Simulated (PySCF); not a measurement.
C₇H₉NO.
SMILES with atom numbers: `[CH2:1]=[C:2]=[C:3]=[CH:4][CH2:5][NH:6][C:7]([CH3:8])=[O:9]` (hydrogens: H10, H11 on C1; H12 on C4; H13, H14 on C5; H15 on N6; H16, H17, H18 on C8)

Computed, not measured: PySCF 2.14.0, PBE0-D3(BJ)/def2-SVP geometry optimisation, gas phase.

Problem. What internal coordinates does the optimisation give?

Solution. 
| bond | length (pm) |
| --- | --- |
| C1=C2 | 131.9 |
| C2=C3 | 127.4 |
| C3=C4 | 132.1 |
| C4–C5 | 150.2 |
| C5–N6 | 144.2 |
| N6–C7 | 136.7 |
| C7–C8 | 151.2 |
| C7=O9 | 121.4 |
| C1–H10, C1–H11 | 109.5 |
| C4–H12 | 109.8 |
| C5–H13, C5–H14 | 110.2 |
| N6–H15 | 101.2 |
| C8–H16, C8–H17, C8–H18 | 109.9 |

Bonds in one row agree within 1 pm and their mean is given. A selection of angles:
| angle | degrees |
| --- | --- |
| C1–C2–C3 | 179.6 |
| C2–C3–C4 | 179.0 |
| C3–C4–C5 | 124.3 |
| C4–C5–N6 | 111.9 |
| C5–N6–C7 | 122.3 |
| N6–C7–C8 | 114.5 |
| N6–C7–O9 | 122.6 |
| C8–C7–O9 | 122.9 |
| H15–N6–C5 | 118.2 |
| H15–N6–C7 | 119.2 |

Torsions: C3–C4–C5–N6 -119° (anticlinal); C4–C5–N6–C7 -112° (anticlinal); C5–N6–C7–C8 178° (antiperiplanar). The mirror-image conformer, all signs reversed, is as good.

Of the pairs four or more bonds apart, O9···H13 is among the closest relative to their van der Waals radii: 2.29 Å, 84 % of the sum of Bondi's values. The C–N distances run from 1.367 Å (N6–C7, drawn single) to 1.442 Å (C5–N6, drawn single), a spread of 0.075 Å. The C–C distances run from 1.274 Å (C2=C3, drawn double) to 1.512 Å (C7–C8, drawn single), a spread of 0.238 Å. N6 (amide nitrogen) is planar (angles 122.3°, 119.2° and 118.2°, sum 359.7°, 0.04 Å off the plane of its three neighbours).

Point group: C1 (no symmetry element, even within 0.4 Å). PBE0-D3(BJ)/def2-SVP frequencies: not computed here. One conformer, not necessarily the lowest.

Timing: the PBE0-D3(BJ)/def2-SVP geometry optimisation behind this (18 atoms in its input) took 1.7 min (wall time) on one thread (processor not recorded).
